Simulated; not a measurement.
Charge is removed step by step from the 5d up level of Gd, starting from [Xe] 4f7 5d(up 1, down 0) 6s2. Code: a radial shooting solver on a logarithmic mesh with Libxc functionals. Model: scalar-relativistic Kohn-Sham, r2SCAN, spin-polarised, spherical densities, finite nucleus; open shells are filled with parallel spins first (spin-orbit coupling, left out, can overturn this in heavy ions); meta-GGA in the generalised Kohn-Sham scheme; Fermi nuclear charge, rms radius 5.1569 fm. At the starting occupation the eigenvalue is -3.028 eV. Estimate the energy to remove one whole electron from this level, the eigenvalue at the end, and how far E(n) bends from a straight line.

Answer. Delta-SCF 6.463 eV; final eigenvalue -10.182 eV; the deviation from the straight line is -0.896 eV at 0.5 electron removed, the largest on the grid computed. Slater's transition state (half an electron removed) gives 6.393 eV. Integrating minus the eigenvalue over the occupation (Janak's theorem) gives 6.463 eV. In this scalar-relativistic scheme the density is built from large components alone, so the theorem holds only approximately. The mean slope of the eigenvalue, de/dn, is 7.15 eV per electron.

Timing: 11 timed runs behind this took 0.3 to 0.41 s of wall time each (median 0.33 s), on one thread (processor not recorded).
